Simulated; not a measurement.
Values are calculated unless marked as measured or tabulated.
Eu27+, 36 electrons, occupied as [Kr]. Level of theory: scalar-relativistic Kohn-Sham, OLYP, spin-unpolarised, spherical densities, finite nucleus; Fermi nuclear charge, rms radius 5.1115 fm (a radial shooting solver on a logarithmic mesh with Libxc functionals).

Radial electron density D(r) = 4 pi r^2 rho(r):

r (bohr)  D(r) (e/bohr)
0.002688          18.08
0.00303           21.43
0.003417          25.25
0.003852          29.57
0.004343          34.39
0.004936          40.06
0.005566          45.79
0.006275          51.82
0.007075          57.99
0.007978          64.10
0.008995          69.89
0.01022           75.37
0.01153           79.53
0.013             82.44
0.01465           83.90
0.01652           83.84
0.01878           82.27
0.02117           79.82
0.02387           77.10
0.02691           75.00
0.03035           74.47
0.03421           76.30
0.03889           81.28
0.04384           88.43
0.04943           96.83
0.05574           104.6
0.06284           109.7
0.07085           110.3
0.08053           105.5
0.0908            96.95
0.1024            87.47
0.1154            80.56
0.1301            78.95
0.1479            83.41
0.1668            90.46
0.188             95.31
0.212             93.36
0.239             82.85
0.2695            66.10
0.3063            47.30
0.3454            34.25
0.3894            27.72
0.4391            25.84
0.495             24.75
0.5582            21.55
0.6344            15.54
0.7153            9.349
0.8064            4.553
0.9093            1.777
1.025            0.5460
1.156            0.1287
1.314           0.01992
1.481          0.002411
1.67          0.0001953

D(r) has 3 maxima, at r = 0.0155, 0.0675, 0.194 bohr, and minima at 0.0294, 0.126 bohr, inside which lie 1.93, 10.97 electrons.

The run behind this took 0.11 s (wall time) on one thread (processor not recorded).
